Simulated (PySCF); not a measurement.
Input for PySCF:
```python
from pyscf import gto, scf, mp

mol = gto.Mole()
mol.atom = '''
    C    -0.555541    0.104225    0.168708
    O     0.701983   -0.136099   -0.111078
    H    -1.322659   -0.671871   -0.100752
    H    -0.959963    1.135313   -0.022871
'''
mol.basis = 'pcseg-2'
mol.charge = -1
mol.spin = 1
mol.verbose = 5
mol.build()

mf = scf.UHF(mol)
mf.kernel()

pt = mp.MP2(mf, frozen=2)
pt.kernel()
print('E(MP2) = %.10f' % pt.e_tot)
```

Task: Give the SCF-reference Mulliken (on the basis functions themselves) charges in atom order at the level MP2/pcseg-2 (PySCF).

Result: C1 0.11, O2 -0.82, H3 -0.15, H4 -0.15

Task: Predict the total energy from MP2/pcseg-2.

Result: -114.2531 Eh

Task: Give the number of basis functions at the level MP2/pcseg-2.

Result: 88

Task: Predict the SCF-reference <S^2> from MP2/pcseg-2.

Result: 0.770

These values belong to the state on which the SCF converged, which isn't shown to be the lowest.
